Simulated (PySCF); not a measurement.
Parent: `[CH2:1]=[CH:2][c:3]1[cH:4][cH:5][n+:6]([CH3:7])[cH:8][cH:9]1` (charge +1) with C1–C2–C3–C4 0°, [C8H10N]+.

Method used: PySCF, PBE0-D3(BJ)/def2-SVP geometry optimisation, gas phase. One conformer each, not checked by frequencies here.

```json
{"coordinate of the parent": "C1=C2", "value": "1.341 Å"}
{"coordinate of the parent": "C2–C3", "value": "1.457 Å"}
{"coordinate of the parent": "C3–C4", "value": "1.409 Å"}
{"coordinate of the parent": "C4–C5", "value": "1.376 Å"}
{"coordinate of the parent": "C5–N6", "value": "1.351 Å"}
{"coordinate of the parent": "N6–C7", "value": "1.465 Å"}
{"coordinate of the parent": "N6–C8", "value": "1.350 Å"}
{"coordinate of the parent": "C8–C9", "value": "1.376 Å"}
{"coordinate of the parent": "C3–C9", "value": "1.409 Å"}
{"coordinate of the parent": "C1–C2–C3", "value": "125.5°"}
{"coordinate of the parent": "C2–C3–C4", "value": "123.9°"}
{"coordinate of the parent": "C2–C3–C9", "value": "119.6°"}
{"coordinate of the parent": "C4–C3–C9", "value": "116.4°"}
{"coordinate of the parent": "C3–C4–C5", "value": "120.5°"}
{"coordinate of the parent": "C4–C5–N6", "value": "121.4°"}
{"coordinate of the parent": "C5–N6–C7", "value": "120.6°"}
{"coordinate of the parent": "C5–N6–C8", "value": "119.9°"}
{"coordinate of the parent": "C7–N6–C8", "value": "119.5°"}
{"coordinate of the parent": "N6–C8–C9", "value": "121.1°"}
{"coordinate of the parent": "C3–C9–C8", "value": "120.7°"}
```

Task: How does the shared frame change in `[CH3:1][n+:2]1[cH:3][cH:4][c:5](/[CH:6]=[CH:7]/[F:8])[cH:9][cH:10]1` (charge +1) with C4–C5–C6–C7 0°, [C8H9FN]+? Atoms pair as C1 = C7, C2 = C6, C3 = C5, C4 = C4, C5 = C3, N6 = N2, C7 = C1, C8 = C10, C9 = C9 (parent first).

Result: 
| parent | relative | value in the relative | change |
| --- | --- | --- | --- |
| C1=C2 | C7=C6 | 1.345 Å | +0.004 |
| C2–C3 | C6–C5 | 1.443 Å | -0.014 |
| C3–C4 | C5–C4 | 1.412 Å | +0.003 |
| C4–C5 | C4–C3 | 1.375 Å | -0.001 |
| C5–N6 | C3–N2 | 1.351 Å | 0.000 |
| N6–C7 | N2–C1 | 1.465 Å | 0.000 |
| N6–C8 | N2–C10 | 1.351 Å | +0.001 |
| C8–C9 | C10–C9 | 1.374 Å | -0.002 |
| C3–C9 | C5–C9 | 1.412 Å | +0.003 |
| C1–C2–C3 | C7–C6–C5 | 124.7° | -0.8 |
| C2–C3–C4 | C6–C5–C4 | 124.7° | +0.8 |
| C2–C3–C9 | C6–C5–C9 | 119.2° | -0.4 |
| C4–C3–C9 | C4–C5–C9 | 116.1° | -0.3 |
| C3–C4–C5 | C5–C4–C3 | 120.6° | +0.1 |
| C4–C5–N6 | C4–C3–N2 | 121.5° | +0.1 |
| C5–N6–C7 | C3–N2–C1 | 120.8° | +0.2 |
| C5–N6–C8 | C3–N2–C10 | 119.7° | -0.2 |
| C7–N6–C8 | C1–N2–C10 | 119.5° | 0.0 |
| N6–C8–C9 | N2–C10–C9 | 121.3° | +0.2 |
| C3–C9–C8 | C5–C9–C10 | 120.8° | +0.1 |

Of the parent's bonds, C2–C3 changes most (-0.014 Å). Bonds of the relative outside the shared frame: C7–F8 1.301 Å.

Of two timed runs behind this (PBE0-D3(BJ)/def2-SVP geometry optimisation; inputs of 19 atoms), the shorter needed 71 s of wall time and the longer 82 s, on one thread of Arm Neoverse V2. The hosts were shared with other jobs.
